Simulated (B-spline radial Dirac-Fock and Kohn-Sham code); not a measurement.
## Run log: Th

ΔSCF core binding energies without Breit or QED terms, calculated with a radial atomic solver. Keys: rel is the Hamiltonian (dirac, or spin-free x2c and nr, where L3 and M5 stand for the whole 2p and 3d shells), method is hf or an exchange,correlation pair (spin-unpolarised, also for the hole states), nuc the nuclear model, radius_factor scales its radius, rmax is the box in bohr, h the logarithmic mesh step, order the B-spline order, points the quadrature points per cell, c_factor scales the speed of light, and damp, ndamp, maxit and tol steer the iteration. The run stops when the commutator error falls below 10·tol·max(1, Z/10), or the numerical noise floor, and the energy has settled to about 1e-8 Ha; the virial ratio is −V/T.

Input (task.json):

```json
{"items": [{"Z": 90, "q": 0, "cfg": [[1, 0, 2], [2, 0, 2], [2, 1, 6], [3, 0, 2], [3, 1, 6], [3, 2, 10], [4, 0, 2], [4, 1, 6], [4, 2, 10], [4, 3, 14], [5, 0, 2], [5, 1, 6], [5, 2, 10], [6, 0, 2], [6, 1, 6], [6, 2, 2], [7, 0, 2]], "A": 232, "rrms": 5.7848, "do": "settings", "holes": ["K", "L3", "M5"],
  "settings": [{"rel": "dirac", "method": "hf", "nuc": "fermi", "radius_factor": 1.0, "rmax": 45.0, "h": 0.3, "order": 8, "points": 10, "c_factor": 0.3563, "maxit": 65, "damp": 0.5, "ndamp": 3, "tol": 1e-08}]}]}
```

Command: `python xray2_run.py task.json out`

Ground-state iterations:

```
iter   energy (Ha)        error
   1   -32926.26057502  2.75e+01
   2   -32644.90382789  7.44e+00
   3   -33471.61486659  2.09e+00
   4   -33511.17506142  1.14e+00
   5   -33515.70513812  5.79e-01
   6   -33522.05039984  3.96e-01
   7   -33524.42648740  4.32e-02
   8   -33524.49001385  1.52e-02
   9   -33524.50044463  2.37e-03
  10   -33524.50059141  7.60e-04
  11   -33524.50060840  1.56e-04
  12   -33524.50060956  4.84e-05
  13   -33524.50060964  3.50e-06
  14   -33524.50060964  5.35e-07
```

The ground state converged in 14 iterations, with total energy -33524.50061 Ha, virial ratio 1.31076 and highest orbital energy -2.40 eV. ΔSCF binding energies: K (1s) 95984.8 eV, L3 (2p3/2) 20692.0 eV, M5 (3d5/2) 2826.9 eV.

Task: One setting is unsound. Which, and why?

Result: c_factor makes c so small that Zα exceeds 1, so any numbers that come out have no meaning. With the default settings (Dirac Hartree-Fock): The ground state converged in 12 iterations, with total energy -26510.48837 Ha, virial ratio 1.82738 and highest orbital energy -5.70 eV. ΔSCF binding energies: K (1s) 110332.2 eV, L3 (2p3/2) 16362.4 eV, M5 (3d5/2) 3347.8 eV.
